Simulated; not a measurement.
# Nudged elastic band run: ClH₅Sn

Input:

```yaml
crystal:
  periodic: [false, false, false]
  atoms:
    - { symbol: Sn, position_ang: [0.310768, 2.0e-06, -0.149838] }
    - { symbol: H, position_ang: [0.310772, 9.0e-06, 1.566262] }
    - { symbol: H, position_ang: [1.939147, -5.0e-06, -0.680912] }
    - { symbol: H, position_ang: [-0.474334, 1.405748, -0.719245] }
    - { symbol: H, position_ang: [-0.474341, -1.405744, -0.719238] }
    - { symbol: Cl, position_ang: [-3.108924, 3.0e-06, 1.59554] }
    - { symbol: H, position_ang: [-2.108788, -1.3e-05, 2.405331] }
basis:
  gaussian: { orbitals: def2-SVP }
hamiltonian:
  xc: pbe0
  dispersion: d4
neb:
  order_check: false
  images: 5
  f_tol: 0.2
  max_iterations: 60
  final_atoms:
    - { symbol: Sn, position_ang: [-0.41689216, 5.7e-07, -0.7579154] }
    - { symbol: H, position_ang: [-0.08693561, -2.38e-06, 3.5152725] }
    - { symbol: H, position_ang: [0.92622169, -1.98e-06, 0.29485365] }
    - { symbol: H, position_ang: [-0.51705723, 1.41997426, -1.69993402] }
    - { symbol: H, position_ang: [-0.51706134, -1.41997174, -1.69993566] }
    - { symbol: Cl, position_ang: [-2.33023026, 2.54e-06, 0.62866059] }
    - { symbol: H, position_ang: [-0.66374508, -1.26e-06, 3.01689834] }
  initial_path:
    images:
      - { positions_ang: [[0.310768, 2.0e-06, -0.149838], [0.310772, 9.0e-06, 1.566262], [1.939147, -5.0e-06, -0.680912], [-0.474334, 1.405748, -0.719245], [-0.474341, -1.405744, -0.719238], [-3.108924, 3.0e-06, 1.59554], [-2.108788, -1.3e-05, 2.405331]] }
      - { positions_ang: [[0.21046985, 1.17e-06, -0.09621614], [0.19570108, 5.84e-06, 1.74436058], [1.84696124, -4.02e-06, -0.63175874], [-0.58194128, 1.4104321, -0.67470267], [-0.58194685, -1.41042924, -0.67469802], [-2.93240476, 2.66e-06, 1.33396256], [-1.76253928, -8.5e-06, 2.29695243]] }
      - { positions_ang: [[0.1101717, 3.4e-07, -0.04259427], [0.08063015, 2.68e-06, 1.92245916], [1.75477548, -3.04e-06, -0.58260549], [-0.68954855, 1.41511619, -0.63016034], [-0.68955269, -1.41511448, -0.63015804], [-2.75588553, 2.31e-06, 1.07238511], [-1.41629056, -4.0e-06, 2.18857386]] }
      - { positions_ang: [[0.00987355, -4.9e-07, 0.01102759], [-0.03444077, -4.9e-07, 2.10055774], [1.66258972, -2.06e-06, -0.53345223], [-0.79715583, 1.41980029, -0.58561801], [-0.79715854, -1.41979971, -0.58561806], [-2.57936629, 1.97e-06, 0.81080767], [-1.07004184, 5.0e-07, 2.08019529]] }
      - { positions_ang: [[-0.13238168, -1.4e-07, -0.24528674], [-0.05193905, -1.12e-06, 2.57212933], [1.41713371, -2.04e-06, -0.25735027], [-0.70378963, 1.41985828, -0.95705668], [-0.70379281, -1.41985706, -0.95705726], [-2.49632095, 2.16e-06, 0.75009198], [-0.93460959, -8.0e-08, 2.39242964]] }
      - { positions_ang: [[-0.27463692, 2.1e-07, -0.50160107], [-0.06943733, -1.75e-06, 3.04370091], [1.1716777, -2.01e-06, 0.01875169], [-0.61042343, 1.41991627, -1.32849535], [-0.61042708, -1.4199144, -1.32849646], [-2.41327561, 2.35e-06, 0.68937629], [-0.79917733, -6.7e-07, 2.70466399]] }
      - { positions_ang: [[-0.41689216, 5.7e-07, -0.7579154], [-0.08693561, -2.38e-06, 3.5152725], [0.92622169, -1.98e-06, 0.29485365], [-0.51705723, 1.41997426, -1.69993402], [-0.51706134, -1.41997174, -1.69993566], [-2.33023026, 2.54e-06, 0.62866059], [-0.66374508, -1.26e-06, 3.01689834]] }
```

Launched with:

```bash
$ dft run input.yaml --threads 2 --pin off --max-ram 3072MiB --backend cpu --events-out ev --progress --plain --runs-dir out
```

Output, in part (warnings, iteration lines, the closing report on the highest movable image, with atoms numbered from 0):

```
NEB end point (image 0): max|allowed force component| = 1.241e-2 eV/Å (the criterion of neb.relax_end_points is 4.000e-2)
NEB end point (image 6): max|allowed force component| = 5.275e-3 eV/Å (the criterion of neb.relax_end_points is 4.000e-2)
NEB iter   1: max|band force component| = 4.782e0 eV/Å  barrier→ = 2.3741 eV  barrier← = 2.9873 eV  Δτ_max = 0.2000 Å  (150 SCF iters)
NEB iter   2: max|band force component| = 2.093e0 eV/Å  barrier→ = 1.7125 eV  barrier← = 2.3257 eV  Δτ_max = 0.2000 Å  (130 SCF iters)
NEB iter   3: max|band force component| = 2.623e0 eV/Å  barrier→ = 1.2586 eV  barrier← = 1.8718 eV  Δτ_max = 0.1019 Å  (121 SCF iters)
NEB iter   4: max|band force component| = 8.194e-1 eV/Å  barrier→ = 0.9757 eV  barrier← = 1.5888 eV  Δτ_max = 0.2000 Å  (124 SCF iters)
NEB iter   5: max|band force component| = 1.224e0 eV/Å  barrier→ = 0.8151 eV  barrier← = 1.4283 eV  CI = image 2  Δτ_max = 0.2000 Å  (120 SCF iters)
NEB iter   6: max|band force component| = 3.961e0 eV/Å  barrier→ = 1.1811 eV  barrier← = 1.7943 eV  CI = image 2  Δτ_max = 0.1023 Å  (120 SCF iters)
NEB iter   7: max|band force component| = 2.459e0 eV/Å  barrier→ = 1.3616 eV  barrier← = 1.9748 eV  CI = image 2  Δτ_max = 0.1481 Å  (116 SCF iters)
NEB iter   8: max|band force component| = 3.494e0 eV/Å  barrier→ = 1.2309 eV  barrier← = 1.8441 eV  CI = image 2  Δτ_max = 0.0738 Å  (117 SCF iters)
NEB iter   9: max|band force component| = 5.042e-1 eV/Å  barrier→ = 1.2172 eV  barrier← = 1.8304 eV  CI = image 2  Δτ_max = 0.0182 Å  (108 SCF iters)
NEB iter  10: max|band force component| = 1.381e-1 eV/Å  barrier→ = 1.2154 eV  barrier← = 1.8286 eV  CI = image 2  Δτ_max = 0.0000 Å  (212 SCF iters)
Total energy: -18425.30071966 eV, -677.1173123303 hartree
Atom 0 at    -0.192256    -0.000000    -0.129645 Å, force     0.024454    -0.000000     0.026512 eV/Å
Atom 1 at    -0.040848     0.000001     1.867219 Å, force    -0.001738    -0.000000    -0.025957 eV/Å
Atom 2 at     1.536558    -0.000002    -0.014989 Å, force    -0.019265     0.000000    -0.007158 eV/Å
Atom 3 at    -0.685568     1.481547    -0.802015 Å, force    -0.002007    -0.009793     0.001737 eV/Å
Atom 4 at    -0.685571    -1.481546    -0.802015 Å, force    -0.002007     0.009793     0.001737 eV/Å
Atom 5 at    -2.559899     0.000001     1.304167 Å, force    -0.038715    -0.000000    -0.025749 eV/Å
Atom 6 at    -0.978116     0.000001     1.875178 Å, force     0.039277     0.000000     0.028878 eV/Å
Dipole moment:     0.605266    -0.000000    -0.330623 e Å
```

The forces met the threshold. The threshold of 0.2 eV/Å is loose, so the images may lie well off the minimum-energy path. Another band between the same ends (5 images) ends at a top of the same energy, where a vibrational analysis finds 1 clearly imaginary mode. The orbitals stay closed-shell, which can raise the energy where a bond breaks towards radicals; this wasn't checked here.

Final band (atoms are numbered from 1 in the order of the input):

| image | path coordinate (Å) | energy (eV) | Sn1–H2 (Å) | Cl6–H7 (Å) | Sn1–Cl6 (Å) |
| --- | --- | --- | --- | --- | --- |
| 0 | 0.00 | 0.00 | 1.72 | 1.29 | 3.84 |
| 1 | 0.94 | 0.11 | 1.74 | 1.31 | 3.41 |
| 2 | 1.89 | 1.22 | 2.00 | 1.68 | 2.77 |
| 3 | 2.61 | 0.31 | 2.44 | 2.11 | 2.47 |
| 4 | 3.32 | -0.35 | 2.97 | 2.39 | 2.38 |
| 5 | 4.04 | -0.58 | 3.61 | 2.68 | 2.37 |
| 6 | 4.76 | -0.61 | 4.29 | 2.91 | 2.36 |

The run took 72 s on 2 threads of Arm Neoverse V1, on a shared host, peak memory 0.14 GiB.
